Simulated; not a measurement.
A set of 12 reactions (β-hydride elimination), with CCSD(T)/CBS values in kJ/mol:

```tsv
reaction	ΔE
`C[NH][Ga]([SH])[Cl]` → `[SH][GaH][Cl]` + `C=N`	165.1
`CC(C)[O][GeH2][F]` → `[F][GeH3]` + `CC(C)=O`	119.5
`C[CH](C)[Al]([Cl])[CH](C)C` → `C[CH](C)[AlH][Cl]` + `C=CC`	119.1
`C[O][AlH][GeH3]` → `[AlH2][GeH3]` + `C=O`	249.7
`C[O][GeH2][OH]` → `[OH][GeH3]` + `C=O`	147.0
`C[CH](C)[SnH3]` → `[SnH4]` + `C=CC`	113.7
`CCB(F)S` → `FBS` + `C=C`	149.3
`CC[O][GeH]([F])[F]` → `[F][GeH2][F]` + `CC=O`	131.0
`CCB(CC)CC` → `CCBCC` + `C=C`	144.4
`C[NH][Al]([CH3])[SiH3]` → `[CH3][AlH][SiH3]` + `C=N`	226.8
`C[NH][AlH2]` → `[AlH3]` + `C=N`	225.0
`CO[SiH2][SiH2]Cl` → `[SiH3][SiH2]Cl` + `C=O`	187.3
```

Program: an electronic-structure code. Geometries: PBE0-D4/def2-TZVP. ΔE: electronic, gas phase. CCSD(T)/CBS adds triple-zeta CCSD(T) − MP2 to the extrapolated MP2 energy (def2 sets, frozen cores). This one scheme is used for every species. DFT in def2-TZVPP. B3LYP here is the variant with VWN-RPA as its local correlation; programs differ in this. def2 core potentials past Kr. For Ga, Ge, Sn outer-core shells are correlated without core-valence functions, which leaves a few kJ/mol of doubt a bond. Scalar relativity is left out up to krypton. Each species was taken in one conformer, which may not be the lowest.

Give the mean, mean absolute and largest difference (level minus CCSD(T)/CBS, kJ/mol) for: r2SCAN-D4, PBE0-D4, ωB97X-V, B2PLYP, PBE, r2SCAN, PBE0, B3LYP, HF/def2-TZVPP, MP2/def2-TZVPP, CCSD/def2-TZVPP, HF/def2-QZVPP, HF/CBS(def2), MP2/CBS(def2). (An estimate is asked.)

The calculation gave: 
```tsv
level	mean	mean absolute	largest
r2SCAN-D4	3.7	6.4	12.6
PBE0-D4	7.8	8.9	20.4
ωB97X-V	2.9	4.2	13.3
B2PLYP	-12.6	12.6	-20.4
PBE	-12.7	12.9	-27.8
r2SCAN	0.8	5.4	-11.3
PBE0	-0.8	5.5	-15.3
B3LYP	-24.7	24.7	-36.5
HF/def2-TZVPP	-31.9	31.9	-49.2
MP2/def2-TZVPP	8.0	8.0	12.5
CCSD/def2-TZVPP	-5.4	5.4	-10.1
HF/def2-QZVPP	-32.1	32.1	-49.5
HF/CBS(def2)	-32.1	32.1	-49.5
MP2/CBS(def2)	12.4	12.4	16.3
```

The largest T1 diagnostic in the set is 0.015, for `C=O` (customary mark 0.02).

CCSD(T)/CBS is a level of theory with its own doubt, and the functionals carry their triple-zeta basis error, so these figures describe this set and don't rank the functionals.

Wall times of runs on species here (4 to 22 atoms): PBE0-D4/def2-TZVPP single point (30 runs), 0.35 to 17 s each on 2 to 4 threads, plus one NVIDIA H100 GPU for 3 of the runs; wB97X-V/def2-TZVPP single point (30 runs), 0.95 to 35 s each on 2 to 4 threads, plus one NVIDIA H100 GPU for 3 of the runs; MP2/def2-QZVPP single point (21 runs), 7 s to 1.7 min each on 2 to 4 threads, plus one NVIDIA H100 GPU for 4 of the runs; PBE0-D4/def2-TZVP vibrational analysis (26 runs), 4 s to 6.8 min each on 2 to 4 threads, plus one NVIDIA H100 GPU for 2 of the runs. They ran on various AMD EPYC, Arm Neoverse and Intel Xeon processors (where recorded). Some hosts and some GPUs were shared, and the program was a development build.
